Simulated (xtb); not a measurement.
C6H6N, doublet, geometry from GFN2-xTB. Base run: GFN0-xTB (xtb).

Input for xtb:
```
$ xtb mol.xyz --gfn 0 --uhf 1 --json

# file mol.xyz
13

N      2.25848506     0.30454530     0.09464035
C      0.89426149     0.11123477    -0.00030086
C      0.38031956    -1.03938007    -0.62176346
C     -0.96710454    -1.21532981    -0.62123305
C     -1.87854267    -0.36251902    -0.07013873
C     -1.36589402     0.78233125     0.53805143
C     -0.00477133     1.01153294     0.57176580
H      2.56320261     1.25158448     0.25473652
H      2.82685067    -0.20926552    -0.55942857
H      1.05605836    -1.74803684    -1.07890025
H     -2.94045527    -0.54861779    -0.09584477
H     -2.04410231     1.49403119     0.98741667
H      0.37943953     1.90126711     1.05125139
```

Each row names what was changed in the base input (with any setting that the change needs).

| change | ΔE vs base (kJ/mol) |
|---|---|
| base | 0.00 |
| etemp = 1000 | -0.06 |
| acc = 1000 | 0.00 |
| etemp = 10000 | -155.3 |
| acc = 0.1 | 0.00 |
